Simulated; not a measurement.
Results of a calculation; reference values are marked as such.
All-electron atom: Hs III in [Rn] 5f14 6d5 7s1.

Level of theory: scalar-relativistic Kohn-Sham, LDA (Slater exchange, Perdew-Wang correlation), spin-unpolarised, spherical densities, finite nucleus; Fermi nuclear charge, rms radius 5.97 fm (estimated from 0.836 A^(1/3) + 0.57 fm) (a radial shooting solver on a logarithmic mesh with Libxc functionals).

Energy parts (Ry):
part                        energy
total                  -85008.0045
kinetic                109127.5171
electron-nucleus      -223420.8309
Hartree                 30517.1939
exchange-correlation    -1231.8845

Orbitals (lengths in bohr, moments of r in powers of bohr; r(max) is where P^2 peaks; r(90%) holds 90 % of the orbital's charge):
| orbital | occ. | eigenvalue (Ry) | <r^2> | <r^4> | r(90%) | r(max) |
|---|---|---|---|---|---|---|
| 1s | 2 | -12790.22 | 0.0001600 | 7.859e-08 | 0.0199 | 0.005810 |
| 2s | 2 | -2558.646 | 0.002337 | 9.813e-06 | 0.0696 | 0.03685 |
| 2p | 6 | -1972.888 | 0.002341 | 0.00001108 | 0.0717 | 0.03348 |
| 3s | 2 | -679.3195 | 0.01513 | 0.0003474 | 0.169 | 0.1060 |
| 3p | 6 | -522.1255 | 0.01765 | 0.0004877 | 0.185 | 0.1133 |
| 3d | 10 | -418.8621 | 0.01498 | 0.0003892 | 0.175 | 0.09359 |
| 4s | 2 | -190.5278 | 0.06780 | 0.006548 | 0.350 | 0.2349 |
| 4p | 6 | -139.5661 | 0.08408 | 0.01021 | 0.392 | 0.2599 |
| 4d | 10 | -100.2576 | 0.09064 | 0.01243 | 0.413 | 0.2625 |
| 4f | 14 | -62.61004 | 0.08291 | 0.01164 | 0.408 | 0.2218 |
| 5s | 2 | -48.33537 | 0.2654 | 0.09781 | 0.685 | 0.4704 |
| 5p | 6 | -31.51541 | 0.3519 | 0.1748 | 0.793 | 0.5345 |
| 5d | 10 | -17.46909 | 0.4597 | 0.3122 | 0.920 | 0.5903 |
| 5f | 14 | -4.60059 | 0.7536 | 1.004 | 1.22 | 0.6699 |
| 6s | 2 | -9.14994 | 1.168 | 1.929 | 1.44 | 0.9522 |
| 6p | 6 | -4.90473 | 1.855 | 5.046 | 1.84 | 1.158 |
| 6d | 5 | -1.71578 | 4.091 | 27.50 | 2.83 | 1.559 |
| 7s | 1 | -1.77591 | 6.897 | 68.67 | 3.55 | 2.229 |

The highest occupied level is 6d at -23.344 eV. For comparison, the ionisation energy in NIST's Atomic Spectra Database is 29.3 eV (semi-empirical). In exact Kohn-Sham theory the highest level is minus the ionisation energy, but local and semilocal functionals leave it too shallow, through self-interaction and a potential that decays too fast; potentials with the right tail come closer.

Beside tabulated values, note that spin-unpolarised runs miss the spin-polarisation part of the exchange energy of open shells, and scalar-relativistic runs lack spin-orbit coupling.

Time and hardware: the run behind this took 0.24 s (wall time) on one thread (processor not recorded).
